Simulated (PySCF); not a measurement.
Compound: C5H7N2O (doublet state).
Geometry (GFN2-xTB, Å), atoms numbered from 1 in this order:
```
atom  x, y, z in Å
C1    -2.0301   -0.5584   -0.4492
C2    -1.2995   -0.1375    0.7543
C3    -1.3578    1.2859    0.9690
N4    -1.3810    2.4222    1.1011
C5     0.1965   -0.5688    0.5284
O6     0.6235   -1.5918    1.0015
N7     0.8686    0.2600   -0.2833
C8     2.2467    0.0343   -0.6517
H9    -1.9726    0.0259   -1.3474
H10   -2.4811   -1.5288   -0.4884
H11   -1.6459   -0.6667    1.6471
H12    0.4437    1.1264   -0.5778
H13    2.3510    0.0409   -1.7374
H14    2.8921    0.8034   -0.2234
H15    2.5415   -0.9392   -0.2646
```

The hyperfine couplings belong to this conformer and change with its torsions.

As a line formula: `[CH2][C@H](C#N)C(=O)NC` [radical].

The calculation used UKS B3LYP, pcH-1 on C H N O, non-relativistic, mean-field spin-orbit, GIAO in PySCF. One conformer (not necessarily the lowest) at the GFN2-xTB geometry, without solvent, vibrations or thermal averaging. The geometry wasn't refined by DFT: couplings that depend on bond lengths, twists or pyramidal angles can differ widely from those at the functional's own minimum. No stability test was run, so a lower SCF solution isn't excluded.

Problem. Where do the isotropic ENDOR lines of N7, H9/H10, H11, H13/H14/H15 and H12 fall at 340.4 mT, to first order?

Solution. ν± = |νn ± a/2|, one line for each electron-spin manifold; νn = |g_N| × 7.62259 MHz/T × B.

| nuclei | isotope | g_N | νn (MHz) | a_iso (MHz) | lower line (MHz) | upper line (MHz) |
| --- | --- | --- | --- | --- | --- | --- |
| N7 | 14N | 0.4038 | 1.05 | 1.00 | 0.55 | 1.55 |
| H9/H10 | 1H | 5.5857 | 14.49 | -63.00 | 17.00 | 45.99 |
| H11 | 1H | 5.5857 | 14.49 | 20.36 | 4.32 | 24.67 |
| H13/H14/H15 | 1H | 5.5857 | 14.49 | 1.69 | 13.65 | 15.34 |
| H12 | 1H | 5.5857 | 14.49 | -1.67 | 13.66 | 15.33 |

Problem. Which pairs are centred on the nuclear Larmor frequency, and which on half the coupling?

Solution. Centred on νn, since |a| < 2νn: N7, H11, H13/H14/H15 and H12. Centred on |a|/2 and split by 2νn: H9/H10.

Nuclei that the bonding pattern makes equivalent are averaged, as if the motion that swaps them (rotation, inversion, ring flip) were fast.

The run took 68 s of wall time (with the writing of density and orbital grids) on one thread, Arm Neoverse V2 (aarch64), no GPU (shared host), and the process peaked at 0.97 GiB of memory.
